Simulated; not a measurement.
Born–Oppenheimer molecular dynamics of C₂H₇BO₂S (13 atoms, charge 0, multiplicity 1). It starts from a relaxed structure.

Method: RKS BHLYP-D4/STO-3G.

| Quantity | Value |
| --- | --- |
| ensemble | NVE (Milne-controlled integrator) |
| time step | 0.5 fs |
| steps asked | 250 |
| starting velocities drawn for | 100 K |
| seed | 61228 |

First frame:

```xyz
13
Properties=species:S:1:pos:R:3
B 0.565 -2.263 0.485
S -0.683 -1.401 -0.333
C 0.204 0.176 -0.826
O 0.464 0.227 -2.230
O -0.594 1.338 -0.512
C -0.642 1.530 0.923
H 1.623 -1.808 0.635
H 0.322 -3.318 0.901
H 1.187 0.187 -0.310
H -0.429 0.512 -2.606
H -1.252 2.423 1.104
H 0.361 1.690 1.348
H -1.105 0.673 1.435
```

(1) What does the run give?

(2) What happens to the structure?

(3) How do temperature and energy run in time?

Answers

(1) The run went to its last step.

```yaml
steps_done: 250
time_covered: 125 fs
mean_temperature_over_the_second_half: 49 K
spread_of_the_potential_energy_over_the_second_half: 1.0 meV per atom
mean_potential_energy_of_the_second_half_above_the_start: 5.5 meV per atom
```

The conserved energy stayed within 0.0073 meV per atom of its start (net change -0.00015 meV per atom), so the integration is sound. The temperature averaged 0.49 of the 100 K drawn at the start: a run that starts near a minimum puts about half its kinetic energy into the potential. A run of 0.12 ps of so small a system gives no equilibrium averages. Limits of this set-up: minimal basis.

(2) The same pairs are bonded in the first frame and the last. Pairs count as bonded within 1.25 times the sum of covalent radii (0.12 Å more for H–H). This is one draw of velocities; another would differ in detail.

(3) 
| time (fs) | T (K) | potential energy less start (eV) | conserved less start (meV/atom) |
| --- | --- | --- | --- |
| 0.0 | 100 | 0.000 | 0.00 |
| 10.0 | 63 | 0.052 | 0.00 |
| 20.0 | 44 | 0.079 | 0.00 |
| 30.0 | 47 | 0.075 | 0.00 |
| 40.0 | 61 | 0.056 | 0.00 |
| 50.0 | 59 | 0.058 | 0.00 |
| 60.0 | 66 | 0.048 | 0.00 |
| 70.0 | 61 | 0.056 | 0.00 |
| 80.0 | 62 | 0.054 | 0.00 |
| 90.0 | 50 | 0.071 | 0.00 |
| 100.0 | 40 | 0.085 | 0.00 |
| 110.0 | 37 | 0.090 | 0.00 |
| 120.0 | 60 | 0.056 | 0.00 |

The run took 8.9 min on 1 thread of Arm Neoverse V1, with other jobs on the host, peak memory 0.096 GiB.
